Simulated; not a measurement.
The einsteinium ion Es21+, 78 electrons, occupied as [Xe] 4f14 5d10. All-electron calculation, Dirac Kohn-Sham, exchange-only PBE, spin-unpolarised, spherical densities, finite nucleus; Fermi nuclear charge, rms radius 5.85 fm (estimated from 0.836 A^(1/3) + 0.57 fm). Program: a radial shooting solver on a logarithmic mesh with Libxc functionals.

Normalised radial functions P(r) = r R(r) (large component), r in bohr:

```
   r/bohr * 4f5/2, o 5d3/2, + 6s1/2 (the largest magnitude, 1.89, reaches the edge; | marks zero, & curves that meet)
 0.001547                             & +
 0.001787                             & +
 0.002048                             & +
 0.002346                             & +
 0.002709                             &  +
 0.003104                             &  +
 0.003585                             &  +
 0.004107                             &  +
 0.004705                             &  +
 0.005434                             &  +
 0.006225                             &  +
  0.00719                             & +
 0.008237                             & +
 0.009437                             & +
   0.0109                             &+
  0.01249                             &o
  0.01442                             &o
  0.01652                            +*o
  0.01893                           + *o
  0.02186                          +  * o
  0.02504                         +   * o
  0.02892                         +   *  o
  0.03314                         +   |*  o
  0.03796                         +   |*   o
  0.04384                          +  |*    o
  0.05023                            +| *    o
  0.05755                             +  *    o
  0.06646                             | + *   o
  0.07614                             |   + *  o
  0.08794                             |     + &
   0.1007                             |     +o  *
   0.1154                             |   o+       *
   0.1333                             |o+             *
   0.1527                          o +|                   *
   0.1764                      o +    |                      *
   0.2021                   o  +      |                         *
   0.2315                 o   +       |                          *
   0.2674                  o     +    |                          *
   0.3063                     o      +|                         *
   0.3538                           o |    +                 *
   0.4053                             |    o   +         *
   0.4643                             |          +o  *
   0.5363                             |        +*      o
   0.6144                             |  +   *            o
   0.7096                        +    |   *               o
   0.8129                 +           | *              o
   0.9314            +                |*           o
    1.076           +                 *        o
    1.232              +              *    o
    1.423                  +          * o
     1.63                       +     *o
    1.868                          +  &
    2.157                            +&
    2.472                             &
    2.854                             &
     3.27                             &
```

4f5/2: eigenvalue -1014.7 eV, 0 radial nodes, <r> = 0.305 bohr, 90 % of the charge inside 0.468 bohr. 5d3/2: eigenvalue -574.57 eV, 2 radial nodes at r = 0.138, 0.369 bohr, <r> = 0.689 bohr, 90 % of the charge inside 0.983 bohr. 6s1/2 (empty): eigenvalue -436.24 eV, 5 radial nodes at r = 0.0134, 0.0562, 0.145, 0.314, 0.652 bohr, <r> = 1.03 bohr, 90 % of the charge inside 1.42 bohr.

Run time: the run behind this needed 0.17 s on one thread (processor not recorded).
